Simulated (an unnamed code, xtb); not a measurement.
# Isomers of C6H13N in order of energy

7 gas-phase structures of C6H13N, from a drawn sample of its isomers (lower ones may exist). Each was relaxed with GFN2-xTB; where two conformers were screened, the lower at r2SCAN-D4/def2-SVP//GFN2-xTB is listed:

A. `C=NCC(C)(C)C`, a singlet
B. `C=CN(CC)CC`, a singlet
C. `C[C@@H]1CCCN1C`, a singlet
D. `[H]/N=C(/C)CCCC`, a singlet
E. `NC1CCCCC1`, a singlet
F. `C[C@@H]1CN[C@@H](C)C1`, a singlet
G. `CCC/C(C)=N\C`, a singlet

Q: Which do you expect lowest at r2SCAN-D4/def2-SVP//GFN2-xTB, and how would the others follow?

A: Calculated order at r2SCAN-D4/def2-SVP//GFN2-xTB: E (0.0), F (9.6), C (12.5), D (14.1), G (20.0), A (22.8), B (26.2) kcal/mol.

Energies above the lowest of each column, in kcal/mol; the last columns are at r2SCAN-D4/def2-SVP geometries and were run for some of them only (a dash: not run or not comparable):

```csv
structure,GFN2-xTB,HF/STO-3G,r2SCAN-D4/def2-SVP//GFN2-xTB,r2SCAN-D4/def2-SVP,CCSD(T)/def2-SVP + ΔMP2/def2-TZVPP
E,1.2,0.0,0.0,0.0,0.0
F,0.9,2.9,9.6,9.4,9.1
C,0.0,4.4,12.5,12.3,–
D,18.6,34.6,14.1,13.1,–
G,15.7,37.4,20.0,–,–
A,21.0,41.4,22.8,–,–
B,21.6,52.8,26.2,–,–
```

CCSD(T)/def2-SVP + ΔMP2/def2-TZVPP puts E lowest of those it was run on; GFN2-xTB picks C. Some further structures that were screened fall inside this span and aren't listed. Flexible structures stand in one conformer each, not always the lowest. Frequencies (GFN2-xTB) were run for E, F alone. ΔMP2 is the change of the MP2 energy from the smaller to the larger basis.

Over these structures GFN2-xTB departs from r2SCAN-D4/def2-SVP//GFN2-xTB by 4.3 kcal/mol on average once a common shift is removed. The r2SCAN-D4/def2-SVP//GFN2-xTB energy: about 2 s on a shared host (unnamed code, xtb 6.7.1).

Hardware used for the timed runs behind this: 4 threads of Arm Neoverse V1. The machines were shared, and the unnamed code was a development build.
